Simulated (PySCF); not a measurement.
Intended: C₃H₉Bi (SMILES [CH3][Bi]([CH3])[CH3]), singlet, at a GFN2-xTB geometry (such geometries of metal compounds can be far from the true shape) (core potentials on Bi), CAMB3LYP/def2-SV(P) (PySCF).

The PySCF input:
```python
from pyscf import gto, scf, dft

mol = gto.M(
    atom='''
Bi   -0.002659   -0.004640    0.327743
C    -1.054870   -1.539191   -0.968824
H    -0.644258   -2.523836   -0.787761
H    -0.909467   -1.279089   -2.007316
H    -2.114519   -1.549539   -0.749581
C    -0.805824    1.709749   -0.920807
H    -0.653336    1.483239   -1.966131
H    -0.285046    2.626103   -0.675622
H    -1.863857    1.841177   -0.735861
C     1.883531   -0.130710   -0.925042
H     1.611031   -0.120001   -1.970456
H     2.416855   -1.046397   -0.705692
H     2.526288    0.714369   -0.716193
''',
    basis='def2-sv(p)',
    ecp={'Bi': 'def2-sv(p)'},
    charge=0,
    spin=0,
    verbose=5,
    unit='Bohr',
)

mf = dft.RKS(mol)
mf.xc = 'camb3lyp'
mf.kernel()
```

It wrote (shortened):

```
PySCF version 2.14.0

[INPUT] verbose = 5
[INPUT] max_memory = 4000
[INPUT] num. atoms = 13
[INPUT] num. electrons = 50
[INPUT] charge = 0
[INPUT] spin (= nelec alpha-beta = 2S) = 0
[INPUT] symmetry False subgroup None
[INPUT] Mole.unit = Bohr
[INPUT] Symbol           X                Y                Z      unit          X                Y                Z       unit  Magmom
[...]
[INPUT] ---------------- BASIS SET ----------------
[INPUT] l, kappa, [nprim/nctr], expnt,             c_1 c_2 ...
[INPUT] Bi
[...]
                                1.5317838545      0.31054408682
[...]
                                19.820147783      -0.1462446125
                                14.960110102      0.37435719885
                                6.7065785571      -0.68476017748
                                1.7391967524      0.90967322081
                                0.94504730591     0.38695797807
[...]
                                7.1992185915      -0.37994608603
                                1.5359697528      0.53268032065
                                0.72201275727     0.23037698678
[...]
                                7.0956896087      -0.065954380016
                                2.3363137007      0.33707163406
                                1.1208861366      0.49128719933
                                0.50309487376     0.29095930644
[...]
[INPUT] C
[...]
                                186.29004992      0.040638409211
                                42.251176346      0.18025593888
                                11.676557932      0.46315121755
                                3.5930506482      0.44087173314
[...]
                                2.0103545142      0.21117025112
                                0.54771004707     0.51328172114
[...]
[INPUT] H
[...]
                                1.9622572         0.13796524
                                0.44453796        0.47831935
[...]
nuclear repulsion = 381.089340517193
number of shells = 46
number of NR pGTOs = 169
number of NR cGTOs = 86
basis = def2-sv(p)
ecp = {'Bi': 'def2-sv(p)'}

******** <class 'pyscf.dft.rks.RKS'> ********
method = RKS
initial guess = minao
damping factor = 0
level_shift factor = 0
DIIS = <class 'pyscf.scf.diis.CDIIS'>
diis_start_cycle = 1
diis_space = 8
diis_damp = 0
SCF conv_tol = 1e-09
SCF conv_tol_grad = None
SCF max_cycles = 50
direct_scf = True
direct_scf_tol = 1e-13
XC library pyscf.dft.libxc version 7.1.2
[...]
   0.09453174   0.10328812   0.10328919   0.12911152   0.18524563
   0.1852484    0.21948222   0.21948788   0.23312537   0.27653723
   0.29770299   0.29770473   0.3776117    0.41264838   0.41265753
   0.47613446   0.54689232   0.54689613   0.57807562   0.5780881
   0.6280557    0.65807611   0.66906738   0.66907089   0.70922019
   0.70922574   0.75404843   0.75605285   0.78509888   0.78510011
   1.00032388   1.02857113   1.02858029   1.14535941   1.1453681
   1.29791698   1.33382114   1.33384753   1.35300485   1.61719418
   1.78186832   1.78188491   1.86590924   1.98100173   1.98102258
   2.04082462   2.04082731   2.09889338   2.85229664   2.85231655
   2.89893216   3.13456806   3.29926236   3.29926641   3.55810633
   3.55811414   3.90366929  22.98716344  23.83625311  23.8362557
  55.71908409]
nelec by numeric integration = 49.9999480239882
E1 = -1257.2945703511905  E2 = 552.1657200181648  Ecoul = 593.1729664684094  Exc = -41.007246450244516
cycle= 11 E= -324.039509815832  delta_E= -2.61e-10  |g|= 2.95e-06  |ddm|= 0.000771
[...]
  mo_energy =
[-10.44269626 -10.4426908  -10.44262321  -6.28021817  -4.04528265
  -4.04528137  -4.01752171  -1.54864129  -1.54863836  -1.48971283
  -1.48332427  -1.48332172  -1.31337835  -1.027606    -1.02760538
  -0.80558879  -0.80558255  -0.77686094  -0.7763291   -0.74776671
  -0.71500391  -0.71500024  -0.20395762  -0.20395554  -0.18328702
   0.0945315    0.10328826   0.10328933   0.1291115    0.18524569
   0.18524846   0.21948214   0.2194878    0.23312601   0.27653719
   0.29770304   0.29770478   0.37761171   0.41264852   0.41265767
   0.47613452   0.54689255   0.54689636   0.57807582   0.5780883
   0.62805588   0.65807637   0.66906748   0.66907099   0.70922016
   0.7092257    0.75404831   0.75605347   0.78509913   0.78510036
   1.00032398   1.02857113   1.02858029   1.14535966   1.14536836
   1.29791716   1.33382122   1.33384762   1.35300479   1.61719413
   1.7818683    1.78188489   1.86590912   1.98100187   1.98102272
   2.04082459   2.0408273    2.09889351   2.8522966    2.85231651
   2.89893211   3.13456809   3.2992623    3.29926634   3.55810625
   3.55811405   3.90366918  22.98716418  23.8362537   23.83625629
  55.71908472]
nelec by numeric integration = 49.99994802396858
E1 = -1257.2945641270012  E2 = 552.1657137939671  Ecoul = 593.172960206626  Exc = -41.00724641265895
Extra cycle  E= -324.039509815841  delta_E= -8.41e-12  |g|= 1.46e-06  |ddm|= 9.53e-05
converged SCF energy = -324.039509815841
```

### Question
Find the mistake and give the fix.

### Answer
unit='Bohr' was typed over coordinates in ångström. The run ends without an error, but with the wrong result: -324.03951 Eh against -334.11918 Eh for the correct input (10.08 Eh). Signs: nuclear repulsion 381.09 Eh in place of 201.66 Eh. Mend: drop the unit.
```diff
     spin=0,
-    unit='Bohr',
 )
```
